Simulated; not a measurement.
Initial-state core-level shifts of the thorium ion Th+ when its valence configuration changes from [Rn] 6d1 7s2. All-electron calculation, Dirac Kohn-Sham, LDA (Slater exchange, Perdew-Wang correlation), spin-unpolarised, spherical densities, point nucleus; open shells are shared between the two j in proportion to 2j + 1. Program: a radial shooting solver on a logarithmic mesh with Libxc functionals. Shifts are changes of the shell-averaged eigenvalues in eV (positive: less bound).

valence               2s       3s       4d      6s
6d1 7s1 7p1       -1.267   -1.270   -1.269  -1.218
7s1 7p2           -4.129   -4.120   -4.099  -3.845
7s2 7p1           -2.894   -2.882   -2.864  -2.677
5f1 7s2           +4.479   +4.827   +4.757  +2.868
6d1 7p2           -2.487   -2.494   -2.492  -2.385
5f1 7s1 7p1       +3.217   +3.568   +3.498  +1.635
5f2 7s1           +9.169   +9.759   +9.651  +6.446
5f0.5 6d1 7s1.5   +3.038   +3.215   +3.170  +2.135
5f2 6d1          +10.044  +10.610  +10.503  +7.387

Time and hardware: 10 timed runs behind this needed 0.19 to 0.3 s of wall time each (median 0.23 s), on one thread (processor not recorded).
